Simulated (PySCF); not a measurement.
# 15N chemical shifts

[PySCF 2.14: geometry: GFN2-xTB; GIAO PBE0/pcSseg-1 shieldings; equivalent nuclei averaged; one computed conformer; no solvent model; non-relativistic Hamiltonian]

Shieldings were converted by a linear fit to measured shifts: 15N: δ = -148.07 − 0.921σ (rms 6.3 ppm, 71 shifts vs CH3NO2, solution or neat liquid). Occasional misses reach two or three times the rms, and more in compound classes unlike the fitted ones.

Question: Give the 15N shifts of `C#CC[Si@@](C)(C#N)O[SiH3]`, `[SiH3]n1ccnn1`, `C=C[C@@H]1C[Si@H](C#N)O[SiH2]1`, `O[SiH](O)N([SiH3])[SiH3]`, `N#C[Si]1(O[SiH3])CC=CC1`, `N[SiH2]O[SiH2]O[SiH3]`, `C#CC(=O)[C@@H]1C[SiH2][Si@H]1N`.

Answer: 
| compound | environment | δ (ppm) |
| --- | --- | --- |
| C#CC[Si@@](C)(C#N)O[SiH3] | nitrile nitrogen | -68.6 |
| [SiH3:1][n:2]1[cH:3][cH:4][n:5][n:6]1 | N6: pyridine-type nitrogen of an azole | -8.8 |
| [SiH3:1][n:2]1[cH:3][cH:4][n:5][n:6]1 | N5: pyridine-type nitrogen of an azole | -27.6 |
| [SiH3:1][n:2]1[cH:3][cH:4][n:5][n:6]1 | N2: pyrrole-type ring nitrogen | -160.7 |
| C=C[C@@H]1C[Si@H](C#N)O[SiH2]1 | nitrile nitrogen | -63.4 |
| O[SiH](O)N([SiH3])[SiH3] | nitrogen bonded to 3 Si | -379.5 |
| N#C[Si]1(O[SiH3])CC=CC1 | nitrile nitrogen | -65.5 |
| N[SiH2]O[SiH2]O[SiH3] | nitrogen bonded to Si, 2 H | -378.3 |
| C#CC(=O)[C@@H]1C[SiH2][Si@H]1N | nitrogen bonded to Si, 2 H | -364.4 |

Time and hardware: 7 timed runs behind this (PBE0/pcSseg-1 NMR shielding; inputs of 11 to 18 atoms) took 11 to 95 s of wall time each (median 42 s), on one thread of various Arm Neoverse and Intel Xeon processors (where recorded). Some hosts were shared with other jobs.
